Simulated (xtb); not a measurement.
xtb input (GFN2-xTB):

```bash
xtb mol.xyz --gfn 2 --sp --chrg 0 --uhf 1
```
mol.xyz:
```
17

C     -1.62763951     0.78748399     1.15358737
C     -1.10086400     0.02850108    -0.01563071
C     -1.66172644    -1.32354734    -0.29494563
C      0.20059786     0.42855176    -0.62927387
C      1.41393602    -0.11232585     0.13042620
O      2.58960968     0.33083446    -0.54308308
H     -2.72024443     0.74976401     1.19760540
H     -1.32159994     1.83546252     1.12744182
H     -1.27062553     0.37491387     2.11145136
H     -2.75377907    -1.32706375    -0.22745803
H     -1.37840719    -1.68265710    -1.28659737
H     -1.31021056    -2.07661928     0.42927516
H      0.26887753     0.06523965    -1.65905632
H      0.29234070     1.51833297    -0.66198271
H      1.39656087     0.25491982     1.16384785
H      1.37293849    -1.20803369     0.16000844
H      3.36144812    -0.00291660    -0.07485119
```

Output:

```
-----------------------------------------------------------
     |                   =====================                   |
     |                           x T B                           |
     |                   =====================                   |
     |                         S. Grimme                         |
     |          Mulliken Center for Theoretical Chemistry        |
     |                    University of Bonn                     |
      -----------------------------------------------------------

   xtb is free software: you can redistribute it and/or modify it under
   the terms of the GNU Lesser General Public License as published by
   the Free Software Foundation, either version 3 of the License, or
   (at your option) any later version.

   xtb is distributed in the hope that it will be useful,
   but WITHOUT ANY WARRANTY; without even the implied warranty of
   MERCHANTABILITY or FITNESS FOR A PARTICULAR PURPOSE.  See the
   GNU Lesser General Public License for more details.

   Cite this work as:
   * C. Bannwarth, E. Caldeweyher, S. Ehlert, A. Hansen, P. Pracht,
     J. Seibert, S. Spicher, S. Grimme, WIREs Comput. Mol. Sci., 2020, 11,
     e01493. DOI: 10.1002/wcms.1493

   for GFN2-xTB:
   * C. Bannwarth, S. Ehlert and S. Grimme., J. Chem. Theory Comput., 2019,
     15, 1652-1671. DOI: 10.1021/acs.jctc.8b01176
   for GFN1-xTB:
   * S. Grimme, C. Bannwarth, P. Shushkov, J. Chem. Theory Comput., 2017,
     13, 1989-2009. DOI: 10.1021/acs.jctc.7b00118
   for GFN0-xTB:
   * P. Pracht, E. Caldeweyher, S. Ehlert, S. Grimme, ChemRxiv, 2019, preprint.
     DOI: 10.26434/chemrxiv.8326202.v1
   for GFN-FF:
   * S. Spicher and S. Grimme, Angew. Chem. Int. Ed., 2020, 59, 15665-15673.
     DOI: 10.1002/anie.202004239

   for ALPB and GBSA implicit solvation:
   * S. Ehlert, M. Stahn, S. Spicher, S. Grimme, J. Chem. Theory Comput.,
     2021, 17, 4250-4261. DOI: 10.1021/acs.jctc.1c00471

   for ddCOSMO and CPCM-X implicit solvation:
   * M. Stahn, S. Ehlert, S. Grimme, J. Phys. Chem. A,
     2023, XX, XXXX-XXXX. DOI: 10.1021/acs.jpca.3c04382

   for DFT-D4:
   * E. Caldeweyher, C. Bannwarth and S. Grimme, J. Chem. Phys., 2017,
     147, 034112. DOI: 10.1063/1.4993215
   * E. Caldeweyher, S. Ehlert, A. Hansen, H. Neugebauer, S. Spicher,
     C. Bannwarth and S. Grimme, J. Chem. Phys., 2019, 150, 154122.
     DOI: 10.1063/1.5090222
   * E. Caldeweyher, J.-M. Mewes, S. Ehlert and S. Grimme, Phys. Chem. Chem. Phys.
     2020, 22, 8499-8512. DOI: 10.1039/D0CP00502A

   for sTDA-xTB:
   * S. Grimme and C. Bannwarth, J. Chem. Phys., 2016, 145, 054103.
     DOI: 10.1063/1.4959605

   in the mass-spec context:
   * V. Asgeirsson, C. Bauer and S. Grimme, Chem. Sci., 2017, 8, 4879.
[...]
    * Orbital Energies and Occupations

         #    Occupation            Energy/Eh            Energy/eV
      -------------------------------------------------------------
         1        2.0000           -0.6821519             -18.5623
       ...           ...                  ...                  ...
         7        2.0000           -0.5292451             -14.4015
         8        2.0000           -0.5275053             -14.3541
         9        2.0000           -0.5088511             -13.8465
        10        2.0000           -0.4897047             -13.3255
        11        2.0000           -0.4861821             -13.2297
        12        2.0000           -0.4826267             -13.1329
        13        2.0000           -0.4613297             -12.5534
        14        2.0000           -0.4487070             -12.2099
        15        2.0000           -0.4467125             -12.1557
        16        2.0000           -0.4334229             -11.7940
        17        2.0000           -0.4325328             -11.7698
        18        2.0000           -0.4061060             -11.0507
        19        1.0000           -0.2845066              -7.7418 (HOMO)
        20                          0.0389153               1.0589 (LUMO)
        21                          0.0961276               2.6158
        22                          0.1278240               3.4783
        23                          0.1307337               3.5574
        24                          0.1318284               3.5872
        25                          0.1490316               4.0554
        26                          0.1687755               4.5926
        27                          0.1821289               4.9560
        28                          0.2001097               5.4453
        29                          0.2044285               5.5628
        30                          0.2077796               5.6540
       ...                                ...                  ...
        35                          0.3460235               9.4158
      -------------------------------------------------------------
                  HL-Gap            0.3234219 Eh            8.8008 eV
             Fermi-level           -0.2340509 Eh           -6.3689 eV

     #   Z          covCN         q      C6AA      α(0)
     1   6 C        3.751    -0.102    22.510     6.766
     2   6 C        2.935    -0.037    28.930     8.821
     3   6 C        3.751    -0.102    22.510     6.766
     4   6 C        3.803    -0.064    21.729     6.636
     5   6 C        3.673     0.090    19.309     6.297
     6   8 O        1.654    -0.445    21.737     6.294
     7   1 H        0.924     0.041     2.429     2.437
     8   1 H        0.924     0.040     2.453     2.449
     9   1 H        0.923     0.039     2.457     2.452
    10   1 H        0.924     0.041     2.429     2.437
    11   1 H        0.924     0.040     2.453     2.449
    12   1 H        0.923     0.039     2.457     2.452
    13   1 H        0.924     0.052     2.301     2.372
    14   1 H        0.924     0.052     2.301     2.372
    15   1 H        0.924     0.017     2.782     2.608
    16   1 H        0.924     0.017     2.782     2.608
    17   1 H        0.805     0.282     0.777     1.385

 Mol. C6AA /au·bohr⁶  :       2035.777141
 Mol. C8AA /au·bohr⁸  :      42850.722983
 Mol. α(0) /au        :         67.602899

Wiberg/Mayer (AO) data.
largest (>0.10) Wiberg bond orders for each atom

 ---------------------------------------------------------------------------
     #   Z sym  total        # sym  WBO       # sym  WBO       # sym  WBO
 ---------------------------------------------------------------------------
     1   6 C    3.997 --     2 C    1.064     8 H    0.981     7 H    0.973
                             9 H    0.946
     2   6 C    3.353 --     1 C    1.064     3 C    1.064     4 C    1.046
     3   6 C    3.997 --     2 C    1.064    11 H    0.981    10 H    0.973
                            12 H    0.946
     4   6 C    3.993 --     2 C    1.046     5 C    0.967    13 H    0.966
                            14 H    0.966
     5   6 C    3.953 --     6 O    0.989    15 H    0.973    16 H    0.973
                             4 C    0.967
     6   8 O    1.947 --     5 C    0.989    17 H    0.906
     7   1 H    0.998 --     1 C    0.973
     8   1 H    0.998 --     1 C    0.981
     9   1 H    0.996 --     1 C    0.946
    10   1 H    0.998 --     3 C    0.973
    11   1 H    0.998 --     3 C    0.981
    12   1 H    0.996 --     3 C    0.946
    13   1 H    0.997 --     4 C    0.966
    14   1 H    0.997 --     4 C    0.966
    15   1 H    1.000 --     5 C    0.973
    16   1 H    1.000 --     5 C    0.973
    17   1 H    0.920 --     6 O    0.906
 ---------------------------------------------------------------------------

Topologies differ in total number of bonds
Writing topology from bond orders to xtbtopo.mol

molecular dipole:
                 x           y           z       tot (Debye)
 q only:       -0.137      -0.286       0.420
   full:       -0.002      -0.477       0.696       2.145
molecular quadrupole (traceless):
                xx          xy          yy          xz          yz          zz
 q only:        1.608      -1.837      -0.507       2.638       0.652      -1.102
Note: The following floating-point exceptions are signalling: IEEE_UNDERFLOW_FLAG IEEE_DENORMAL
normal termination of xtb
  q+dip:        1.514      -2.619      -0.123       3.802       1.474      -1.391
   full:        2.114      -2.684      -0.573       3.864       1.080      -1.541

           -------------------------------------------------
          | TOTAL ENERGY              -20.300720709894 Eh   |
          | GRADIENT NORM               0.016967031918 Eh/α |
          | HOMO-LUMO GAP               8.800757925099 eV   |
           -------------------------------------------------

------------------------------------------------------------------------
------------------------------------------------------------------------
 total:
 SCF:
```
